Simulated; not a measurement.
Results of a calculation; reference values are marked as such.
A nucleus of charge 98.75 with 96 electrons, 96 electrons, occupied as [Rn] 5f10. Code: a radial shooting solver on a logarithmic mesh with Libxc functionals. Model: scalar-relativistic Kohn-Sham, LDA (Slater exchange, Perdew-Wang correlation), spin-polarised, spherical densities, finite nucleus; open shells are filled with parallel spins first (spin-orbit coupling, left out, can overturn this in heavy ions); Fermi nuclear charge, rms radius 5.84 fm (estimated from 0.836 A^(1/3) + 0.57 fm).

Unscreened Slater integrals over Kohn-Sham orbitals (eV). They are taken over the spin-up orbitals.

\begin{tabular}{lr}
integral & value \\ \hline
F0(5f,5f) & 22.468 \\
F2(5f,5f) & 11.118 \\
F4(5f,5f) & 7.2487 \\
F6(5f,5f) & 5.3188 \\
F0(5f,6p) & 17.570 \\
F2(5f,6p) & 7.6642 \\
G2(5f,6p) & 4.9201 \\
G4(5f,6p) & 3.6455 \\
F0(5f,6s) & 20.417 \\
G3(5f,6s) & 6.3075 \\
F0(6p,6p) & 15.468 \\
F2(6p,6p) & 8.4647 \\
F0(6p,6s) & 16.974 \\
G1(6p,6s) & 10.387 \\
F0(6s,6s) & 19.272 \\
\end{tabular}

Derived for the open shells (J is the average intra-shell exchange parameter used in DFT+U). 5f: F4/F2 = 0.652, F6/F2 = 0.478, J = (286 F2 + 195 F4 + 250 F6)/6435 = 0.9204 eV.

Run time: the run behind this took 0.34 s (wall time) on one thread (processor not recorded).
